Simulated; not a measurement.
Species: Pt2+. Configuration: [Kr] 4d10 4f14 5s2 5p5 5d8 6s1 (not the ground configuration). Calculated with a radial shooting solver on a logarithmic mesh with Libxc functionals: Dirac Kohn-Sham, PBE, spin-unpolarised, spherical densities, finite nucleus; open shells fill j = l - 1/2 first; Fermi nuclear charge, rms radius 5.427 fm.

Normalised radial functions P(r) = r R(r) (large component), r in bohr:

r,4f5/2,5p1/2
0.001175,0.0000,0.0104
0.00158,0.0000,0.0142
0.002125,0.0000,0.0198
0.002857,0.0000,0.0279
0.003872,0.0000,0.0400
0.005205,0.0000,0.0573
0.006998,0.0000,0.0821
0.009409,0.0001,0.1166
0.01275,0.0003,0.1635
0.01714,0.0010,0.2180
0.02305,0.0027,0.2716
0.03124,0.0076,0.3024
0.042,0.0199,0.2710
0.05647,0.0496,0.1397
0.07592,0.1157,-0.0950
0.1029,0.2521,-0.3503
0.1383,0.4828,-0.4149
0.186,0.8113,-0.1321
0.2501,1.1667,0.3738
0.3389,1.4075,0.6264
0.4556,1.3822,0.2235
0.6126,1.1017,-0.5774
0.8236,0.7041,-1.1207
1.116,0.3432,-1.0436
1.501,0.1263,-0.5999
2.018,0.0324,-0.2182
2.734,0.0050,-0.0449
3.676,0.0004,-0.0050
4.943,0.0000,-0.0002
6.645,0.0000,0.0000

4f5/2: eigenvalue -98.886 eV, 0 radial nodes, <r> = 0.511 bohr, 90 % of the charge inside 0.825 bohr. 5p1/2: eigenvalue -92.724 eV, 3 radial nodes at r = 0.0681, 0.202, 0.497 bohr, <r> = 1.02 bohr, 90 % of the charge inside 1.48 bohr.

The calculation behind this took 0.17 s of wall time on one thread of Intel Xeon Platinum 8375C. The host was shared with other jobs, which can slow a run.
